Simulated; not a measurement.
Born–Oppenheimer molecular dynamics of CH4BFOSi (9 atoms, charge 0, multiplicity 1). It starts at the highest image of a converged band. Of that band: The profile has 3 maxima (images 1, 4, 7) with wells between them (images 3, 5): this band takes more than one step, which may be the mechanism or a detour left from its start path. Neighbouring images differ by up to 4.2 eV, so the band resolves the path poorly. A vibrational analysis at the climbing image gives one clearly imaginary mode, 1361i cm⁻¹: a first-order saddle point.

Computed with an electronic-structure code, RKS BHLYP-D4/def2-SVP.

```
ensemble                      : NVE (velocity Verlet)
time step                     : 0.5 fs
steps asked                   : 200
starting velocities drawn for : 100 K
seed                          : 9279
```

First frame:

```xyz
9
Properties=species:S:1:pos:R:3
F -1.590 -0.953 0.125
C -0.643 0.028 0.048
Si 1.110 -0.673 0.223
B -1.152 1.411 0.560
O -0.843 0.836 -1.056
H 1.177 -1.427 1.490
H 2.042 0.474 0.247
H 1.394 -1.555 -0.928
H -1.407 1.812 -0.726
```

**Question.** How far do the bonds stretch over the last three quarters of this one trajectory? (Pairs bonded in most of those frames.)

**Answer.** 
```
  bond  mean (Å)  spread (Å)  shortest  longest
 F1–C2     1.335       0.045      1.21     1.40
C2–Si3     1.895       0.041      1.81     1.95
 C2–B4     1.616       0.104      1.42     1.77
 C2–O5     1.673       0.233      1.21     2.05
Si3–H6     1.479       0.023      1.44     1.52
Si3–H7     1.478       0.014      1.46     1.50
Si3–H8     1.479       0.003      1.47     1.49
 B4–O5     1.314       0.052      1.21     1.40
 B4–H9     1.369       0.241      0.95     1.84
```

Mean temperature of the second half: 2142 K. The conserved energy stayed within 2.4 meV per atom of its start (net change -1.5 meV per atom), so there is no drift, though single steps change it by up to 21 meV in the whole system, a sign of fast motions only just resolved. The system heated up, since it started high on the potential surface and ran downhill. A run of 0.1 ps of so small a system gives no equilibrium averages. The orbitals stay closed-shell, which can raise the energy where a bond breaks towards radicals; this wasn't checked here.

The run took 7.4 min on 2 threads of Arm Neoverse V1, with other jobs on the host, peak memory 0.19 GiB.
